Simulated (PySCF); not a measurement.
A mixed set of molecules. Computed, not measured: TDDFT B3LYP/def2-SVPD, vertical, gas phase, core orbitals frozen in the response (PySCF 2.14.0, density-fitted response routines). Geometries: PBE0-D3(BJ)/def2-SVP; one conformer of each isolated species. Triplets are in the Tamm–Dancoff approximation. 'Strongest' means the level of largest summed f among the lowest 10 singlets; it needn't be the same kind of state in each. Atoms past krypton carry core potentials; spin–orbit coupling is left out.

Question: Rank by computed lowest singlet excitation energy, lowest first.
A. `FC(F)[SiH]1CCOCC1`
B. `C=C(C)[C@H]1C[SiH2]O[SiH2]1`
C. `NC(=S)c1cccnc1`
D. `C#[C][GeH2][Br]`
E. `[Cl][Ag]1<-[CH2]=[CH2]->1`
F. `C=C(Cl)C(N)=O`

Answer: C (2.78 eV), E (3.89 eV), F (4.51 eV), D (5.52 eV), B (5.88 eV), A (6.65 eV).

| SMILES | S1 (eV) | first f ≥ 0.01 (nm) | HOMO (eV) | LUMO (eV) | f (strongest) | S1 mainly |
| --- | --- | --- | --- | --- | --- | --- |
| NC(=S)c1cccnc1 | 2.78 | 310 | -6.16 | -2.28 | 0.14 | H→L (97%) |
| [Cl][Ag]1<-[CH2]=[CH2]->1 | 3.89 | 292 | -7.02 | -2.29 | 0.10 | H→L (99%) |
| C=C(Cl)C(N)=O | 4.51 | 226 | -7.61 | -1.75 | 0.20 | H→L (59%) |
| C#[C][GeH2][Br] | 5.52 | 220 | -8.04 | -1.42 | 0.03 | H→L (76%) |
| C=C(C)[C@H]1C[SiH2]O[SiH2]1 | 5.88 | 195 | -6.77 | -0.10 | 0.22 | H→L (80%) |
| FC(F)[SiH]1CCOCC1 | 6.65 | 167 | -7.31 | 0.18 | 0.04 | H→L (96%) |

H and L stand for HOMO and LUMO.

- `NC(=S)c1cccnc1`: Löwdin shares by element: HOMO sulfur 75%, carbon 11% or more; LUMO carbon 42% or more, sulfur 20% (atoms not listed hold the other 38%).
- `[Cl][Ag]1<-[CH2]=[CH2]->1`: for S1 the Löwdin share of silver is 11% in HOMO and 20% in LUMO.
- `C=C(Cl)C(N)=O`: Löwdin shares by element: HOMO (one of a set within 0.03 eV) oxygen 47%, carbon 23% or more, chlorine 16%; LUMO carbon 66%, oxygen 10% (atoms not listed hold the other 23%).
- `C#[C][GeH2][Br]`: Löwdin shares by element: HOMO (one of a set within 0.03 eV) bromine 72%, germanium 11%, hydrogen 9% or more; LUMO carbon 30%, bromine 30%, germanium 27%.
- `C=C(C)[C@H]1C[SiH2]O[SiH2]1`: Löwdin shares by element: HOMO carbon 72% or more, silicon 6% or more (atoms not listed hold the other 22%); LUMO silicon 37%, oxygen 12%, hydrogen 7% or more (atoms not listed hold the other 45%).
- `FC(F)[SiH]1CCOCC1`: Löwdin shares by element: HOMO oxygen 55%, carbon 24% or more (atoms not listed hold the other 21%); LUMO silicon 19%, carbon 16% or more, hydrogen 7% or more (atoms not listed hold the other 58%).

Timing: 6 timed runs behind this (TDDFT B3LYP/def2-SVPD; inputs of 7 to 20 atoms) took 12 s to 12 min of wall time each (median 2.7 min), on one thread of Arm Neoverse N1 (where recorded). Some hosts were shared with other jobs.
